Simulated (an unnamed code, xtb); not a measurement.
C5H6F2Ge: 4 structures ranked

4 gas-phase structures of C5H6F2Ge, from a drawn sample of its isomers (lower ones may exist). Each was relaxed with GFN2-xTB:

A. `C=C1[CH2][Ge]([F])([F])[C]1=C`, a singlet
B. `FC1=[CH][GeH2][C](F)=CC1`, a singlet
C. `FC(F)[C]1=CC=[CH][GeH2]1`, a singlet
D. `C#C[C@@]1(F)C[CH2][Ge@@H]1[F]`, a singlet

Problem. Estimate their order in r2SCAN-D4/def2-SVP energy at these geometries, lowest first.

Solution. Calculated order at r2SCAN-D4/def2-SVP: A (0.000), C (1.332), B (1.340), D (2.183) eV. Less than 1 kcal/mol parts C and B, so the order within that pair means little.

Energies above the lowest of each column, in eV; the last columns are at PBE0-D3(BJ)/def2-SVP geometries and were run for some of them only (a dash: not run or not comparable):

```csv
structure,GFN2-xTB,HF/STO-3G,r2SCAN-D4/def2-SVP,PBE0-D3(BJ)/def2-SVP,CCSD(T)/def2-SVP + ΔMP2/def2-TZVPP
A,0.000,1.363,0.000,0.000,0.000
C,1.856,0.475,1.332,1.398,1.738
B,1.608,0.000,1.340,1.426,1.914
D,1.736,2.010,2.183,–,–
```

CCSD(T)/def2-SVP + ΔMP2/def2-TZVPP puts A lowest of those it was run on; HF/STO-3G picks B. Flexible structures stand in one conformer each, not always the lowest. Frequencies (GFN2-xTB) were run for A, B, C alone. The ΔMP2 step shifts differences by up to 0.179 eV, which makes them less sure. ΔMP2 is the change of the MP2 energy from the smaller to the larger basis.

Over these structures GFN2-xTB departs from r2SCAN-D4/def2-SVP by 0.310 eV on average once a common shift is removed. The r2SCAN-D4/def2-SVP energy: about 4.2 s on a shared host (unnamed code).

Hardware used for the timed runs behind this: 4 threads of Arm Neoverse N1. The machines were shared with other jobs. The unnamed code was a development build.
